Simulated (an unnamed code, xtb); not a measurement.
One start relaxed at several levels (xtb for GFN2-xTB, else the unnamed code in def2-TZVP; the unnamed code runs restricted): [Cl5Si2]+ (intended: bonds 5 Cl–Si, 1 Si–Si), flat 2D drawing taken as the geometry.

```xyz
7

Cl    -1.5732    -1.3128     1.9523
Si     0.0620    -0.8636     0.7927
Cl     1.8056    -1.9258     1.0204
Si    -0.0465     0.6477    -0.5945
Cl    -0.1549     2.1591    -1.9818
Cl     1.9044     0.2937    -1.1326
Cl    -1.9973     1.0016    -0.0564
```
Charge +1, spin multiplicity 1.

The start has about C2v symmetry, which a relaxation tends to keep; saddle points are then followed down their imaginary modes, and whether a run stops on one can hang on numerical noise. Bonds are judged by distance (1.2 times the sum of covalent radii, 1.32 for bridging hydrogen, 1.5 where pieces are held stiffly; atoms across a flat four-ring of two O, N, S or halogen bridges, and doubly bridged s-block atoms, are not joined).

```tsv
level	first stationary point	lowering from it (kcal/mol)	final structure	point group	Cl–Si bonds (Å)	Si–Si bonds (Å)	lowest mode (cm⁻¹)	rough cost (core-s, shared machine)
GFN2-xTB	very flat minimum (lowest mode 2 cm⁻¹; its symmetry is not resolved)	0.0	same bonds	Cs	1.957 to 1.996	2.422	2	-
PBE	saddle of order 1 or more (114i, 25i cm⁻¹; values under 40i may be noise)	46.2	same bonds	Cs	1.993 to 2.022	2.402	7	500
PBE0	saddle of order 1 or more (122i, 24i cm⁻¹; values under 40i may be noise)	51.0	same bonds	Cs	1.972 to 2.004	2.390	6	1000
```

GFN2-xTB: The run left the plane of its flat start without a push: numerical noise or an electronic solution of lower symmetry broke it.
